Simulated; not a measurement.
Starting geometry of a relaxation: C2H8Al2 (intended: SMILES [CH3][AlH][CH2][AlH2]), every atom displaced at random, sigma 0.10 A.

```xyz
12

C     -1.6674     1.1667     0.3104
Al    -1.0197    -0.6852     0.0572
C      0.8013    -1.1016     0.4639
Al     2.0977    -0.1826    -0.5879
H     -2.8105     1.4106     0.1343
H     -1.1083     1.9119    -0.4995
H     -1.5214     1.5896     1.3917
H     -1.8932    -1.7720    -0.6074
H      0.9153    -2.3055     0.1355
H      1.0768    -1.0469     1.3721
H      3.1689    -0.6863    -1.6694
H      1.9605     1.7014    -0.5009
```
Charge 0, spin multiplicity 1.

The numbers are results of PBE0/def2-TZVP, restricted, not measurements.

After 68 energy evaluations the energy has fallen by 177.3 kJ/mol and the intended bonds are there. Against the start: Newly counted as bonds: Al4–H12 (1.89 → 1.59 Å). The end point (C1): minimum.

Final geometry:
```xyz
12

C     -1.9094     1.0980     0.4652
Al    -0.9523    -0.5340    -0.0219
C      0.9231    -0.7943     0.4179
Al     2.2583    -0.2412    -0.8665
H     -2.4763     1.4936    -0.3839
H     -1.2537     1.8904     0.8347
H     -2.6450     0.8877     1.2503
H     -1.7162    -1.6880    -0.8121
H      1.0606    -1.8693     0.5905
H      1.1132    -0.2383     1.3452
H      2.7932    -1.2572    -1.9658
H      2.8044     1.2528    -0.8535
```

Bonds are judged by distance (1.2 times the sum of covalent radii, 1.32 for bridging hydrogen, 1.5 where pieces are held stiffly; atoms across a flat four-ring of two O, N, S or halogen bridges, and doubly bridged s-block atoms, are not joined).
